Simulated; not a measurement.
Task: U, 92 electrons, occupied as [Rn] 5f3 6d1 7s2. Method: Dirac Kohn-Sham, PBE, spin-unpolarised, spherical densities, point nucleus; open shells fill j = l - 1/2 first; computed with a radial shooting solver on a logarithmic mesh with Libxc functionals. Some entries of the table are withheld. Estimate them.

orbital  occ.  eigenvalue (Ry)  <1/r> (bohr^-1)
1s1/2       2        -8513.692            123.1
2s1/2       2        -1589.884            31.09
2p1/2       2        -1532.618            30.97
2p3/2       4        -1251.129            22.79
3s1/2       2        -401.2655            11.30
3p1/2       2        -375.3370            11.19
3p3/2       4        -310.4758            9.030
3d3/2       4        -269.6091            8.933
3d5/2       6        -256.4589            8.498
4s1/2       2        -102.2026            4.841
4p1/2       2        -90.53915            4.725
4p3/2       4        -73.63085            3.983
4d3/2       4        -55.11255            3.802
4d5/2       6        -52.00512            3.649
4f5/2       6        -27.67541            3.382
4f7/2       8        -26.86604            3.325
5s1/2       2        -22.65747            2.145
5p1/2       2        -18.14059            2.031
5p3/2       4        -14.14714            1.756
5d3/2       4         -7.55594              (1)
5d5/2       6         -6.96449              (2)
6s1/2       2         -3.47566           0.9028
6p1/2       2         -2.17720           0.7967
6p3/2       4         -1.52897           0.6804
7s1/2       2         -0.30664           0.3071
5f5/2       3         -0.24719              (3)
5f7/2       0         -0.18700              (4)
6d3/2       1         -0.18502           0.4089
6d5/2       0         -0.14983           0.3812

Result: 
(1) 5d3/2 <1/r> (bohr^-1): 1.533
(2) 5d5/2 <1/r> (bohr^-1): 1.476
(3) 5f5/2 <1/r> (bohr^-1): 0.9149
(4) 5f7/2 <1/r> (bohr^-1): 0.8856

The run behind this took 0.3 s (wall time) on one thread (processor not recorded).
